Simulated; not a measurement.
Reactions of C$_{4}$H$_{11}$Al, SMILES `C[CH2][AlH][CH2]C`.

Computed with an electronic-structure code on PBE0-D4/def2-TZVP structures; ΔE is electronic, products minus reactants. CCSD(T)/CBS is the MP2 limit (def2-TZVPP, def2-QZVPP) plus CCSD(T) − MP2 in def2-TZVPP, frozen cores. This one scheme is used for every species. DFT in def2-TZVPP. Elements past krypton have def2 core potentials. For Br, I, Se outer-core shells are correlated without core-valence functions, which leaves a few kJ/mol of doubt a bond. Scalar relativity is left out up to krypton. Each species was taken in one conformer, which may not be the lowest. Close contacts that the SMILES don't draw, and that count in the energies: Al···S 2.49 Å in `CSC[CH2][AlH2]`.

```tsv
reaction	PBE0-D4 (kJ/mol)	HF/CBS(def2) (kJ/mol)	PBE-D4 (kJ/mol)	CCSD/CBS(def2) (kJ/mol)	CCSD(T)/CBS(def2) (kJ/mol)
`C[CH2][AlH][CH2]C` + `NCS[SiH3]` → `C[CH2][AlH][SiH3]` + `CCSCN`	55	67	52	63	62
`C[CH2][AlH][CH2]C` + `CB(N)S` → `C[CH2][AlH][CH3]` + `CCB(N)S`	-12	-12	-11	-13	-13
`C[CH2][AlH][CH2]C` + `Cl[SiH2]Br` → `C[SiH](Cl)Br` + `C[CH2][AlH][CH3]`	-77	-71	-76	-76	-76
`C[CH2][AlH][CH2]C` + `C#C[Se][SiH3]` → `C#[C][AlH][CH2]C` + `CC[Se][SiH3]`	-71	-91	-67	-83	-82
`C[CH2][AlH][CH2]C` + `N[Si](O)(F)Cl` → `CN[Si](O)(F)Cl` + `C[CH2][AlH][CH3]`	19	16	19	21	21
`C[CH2][AlH][CH2]C` + `ClB(Cl)I` → `C[CH2][AlH][I]` + `CCB(Cl)Cl`	-142	-167	-131	-148	-143
`C[CH2][AlH][CH2]C` + `CSC[CH2][AlH2]` → `C[CH2][AlH][AlH2]` + `CCCCSC`	52	29	54	49	53
`C[CH2][AlH][CH2]C` + `SB(S)Cl` → `C[CH2][AlH][SH]` + `CCB(S)Cl`	-80	-93	-76	-86	-84
`C[CH2][AlH][CH2]C` + `CCCOC(=O)CCCl` → `C[CH2][AlH][CH3]` + `CCCCOC(=O)CCCl`	-18	-14	-17	-18	-19
`C[CH2][AlH][CH2]C` + `OC[SeH]` → `C[CH2][AlH][SeH]` + `CCCO`	-158	-174	-148	-165	-162
```

Largest T1 diagnostic: 0.013, for `SB(S)Cl`.

Wall times of runs on species here (4 to 23 atoms): PBE-D4/def2-TZVPP single point (28 runs), 1.4 to 9.1 s each on 2 to 4 threads, plus one NVIDIA H100 GPU for 3 of the runs; CCSD(T)/def2-TZVPP single point (28 runs), 10 s to 17 min each on 2 to 4 threads, plus one NVIDIA H100 GPU for 3 of the runs. They ran on various AMD EPYC, Arm Neoverse and Intel Xeon processors (where recorded). Some hosts and some GPUs were shared, and the program was a development build.
